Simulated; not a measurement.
Values are calculated unless marked as measured or tabulated.
The berkelium ion Bk2+, configuration [Rn] 5f5 6d3 7p1 (not the ground configuration). Code: a radial shooting solver on a logarithmic mesh with Libxc functionals. Model: scalar-relativistic Kohn-Sham, PBE, spin-polarised, spherical densities, finite nucleus; open shells are filled with parallel spins first (spin-orbit coupling, left out, can overturn this in heavy ions); Fermi nuclear charge, rms radius 5.82 fm (estimated from 0.836 A^(1/3) + 0.57 fm).

Normalised radial functions P(r) = r R(r), r in bohr:

r           6s up  6s down  5f down
0.002986   0.1411   0.1405   0.0000
0.004112   0.1497   0.1490   0.0000
0.005663   0.1457   0.1451   0.0000
0.007737   0.1219   0.1214   0.0001
0.01065    0.0691   0.0688   0.0003
0.01467   -0.0154  -0.0154   0.0008
0.02021   -0.1200  -0.1195   0.0024
0.02783   -0.2061  -0.2052   0.0070
0.03801   -0.2093  -0.2084   0.0190
0.05235   -0.0730  -0.0726   0.0490
0.07209    0.1683   0.1676   0.1143
0.09928    0.3114   0.3100   0.2341
0.1367     0.1148   0.1142   0.4024
0.1868    -0.3001  -0.2989   0.5417
0.2572    -0.3823  -0.3804   0.5075
0.3542     0.1730   0.1730   0.1633
0.4878     0.6192   0.6157  -0.4183
0.6718     0.1184   0.1134  -0.9229
0.9252    -0.8073  -0.8071  -1.0479
1.264     -1.0695  -1.0682  -0.8205
1.741     -0.6467  -0.6487  -0.4639
2.397     -0.2023  -0.2046  -0.1876
3.301     -0.0306  -0.0318  -0.0517
4.546     -0.0019  -0.0020  -0.0082
6.21      0.0000  0.0000  -0.0007
8.552     0.0000  0.0000  0.0000
11.78     0.0000  0.0000  0.0000

6s up: eigenvalue -87.348 eV, 5 radial nodes at r = 0.0139, 0.0581, 0.150, 0.327, 0.699 bohr, <r> = 1.27 bohr, 90 % of the charge inside 1.80 bohr. 6s down: eigenvalue -83.513 eV, 5 radial nodes at r = 0.0139, 0.0581, 0.149, 0.327, 0.698 bohr, <r> = 1.28 bohr, 90 % of the charge inside 1.80 bohr. 5f down (empty): eigenvalue -35.473 eV, 1 radial node at r = 0.391 bohr, <r> = 1.07 bohr, 90 % of the charge inside 1.65 bohr.

Cost: the calculation behind this took 0.37 s of wall time on one thread (processor not recorded).
